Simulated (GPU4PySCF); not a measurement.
C12H12Cr, neutral, multiplicity 1. Atoms are numbered in the order given.

```xyz
25

Cr     0.0000     0.0000     0.0000
C     -0.7073     1.2251     1.6044
C     -1.4146     0.0000     1.6044
C     -0.7073    -1.2251     1.6044
C      0.7073    -1.2251     1.6044
C      1.4146     0.0000     1.6044
C      0.7073     1.2251     1.6044
H     -1.2490     2.1634     1.5521
H     -2.4981     0.0000     1.5521
H     -1.2490    -2.1634     1.5521
H      1.2490    -2.1634     1.5521
H      2.4981     0.0000     1.5521
H      1.2490     2.1634     1.5521
C      0.7073    -1.2251    -1.6044
C     -0.7073    -1.2251    -1.6044
C     -1.4146     0.0000    -1.6044
C     -0.7073     1.2251    -1.6044
C      0.7073     1.2251    -1.6044
C      1.4146     0.0000    -1.6044
H      1.2490    -2.1634    -1.5521
H     -1.2490    -2.1634    -1.5521
H     -2.4981     0.0000    -1.5521
H     -1.2490     2.1634    -1.5521
H      1.2490     2.1634    -1.5521
H      2.4981     0.0000    -1.5521
```

Geometry: r2SCAN-D4/def2-TZVP. The spin state was assumed, not searched. The isomer is the one that the SMILES or the coordinates give; other isomers of the formula were not compared.

All values below come from CAM-B3LYP/def2-TZVPD run with GPU4PySCF.

Mulliken values depend strongly on the basis, most of all with diffuse functions as here. Atomic charges (e):

```csv
atom,meta-Löwdin,IAO,Mulliken
Cr1,0.55,[?],-0.39
C2,-0.17,[?],-0.29
C3,-0.17,[?],-0.29
C4,-0.17,[?],-0.29
C5,-0.17,[?],-0.29
C6,-0.17,[?],-0.29
C7,-0.17,[?],-0.29
H8,0.12,[?],0.32
H9,0.12,[?],0.32
H10,0.12,[?],0.32
H11,0.12,[?],0.32
H12,0.12,[?],0.32
H13,0.12,[?],0.32
C14,-0.17,[?],-0.29
C15,-0.17,[?],-0.29
C16,-0.17,[?],-0.29
C17,-0.17,[?],-0.29
C18,-0.17,[?],-0.29
C19,-0.17,[?],-0.29
H20,0.12,[?],0.32
H21,0.12,[?],0.32
H22,0.12,[?],0.32
H23,0.12,[?],0.32
H24,0.12,[?],0.32
H25,0.12,[?],0.32
```

Q: Some entries are withheld; supply them. (An estimate is asked for; the answer gives what the named calculation found.)

A: 
- Cr1, IAO: 0.65
- C2, IAO: -0.21
- C3, IAO: -0.21
- C4, IAO: -0.21
- C5, IAO: -0.21
- C6, IAO: -0.21
- C7, IAO: -0.21
- H8, IAO: 0.15
- H9, IAO: 0.15
- H10, IAO: 0.15
- H11, IAO: 0.15
- H12, IAO: 0.15
- H13, IAO: 0.15
- C14, IAO: -0.21
- C15, IAO: -0.21
- C16, IAO: -0.21
- C17, IAO: -0.21
- C18, IAO: -0.21
- C19, IAO: -0.21
- H20, IAO: 0.15
- H21, IAO: 0.15
- H22, IAO: 0.15
- H23, IAO: 0.15
- H24, IAO: 0.15
- H25, IAO: 0.15
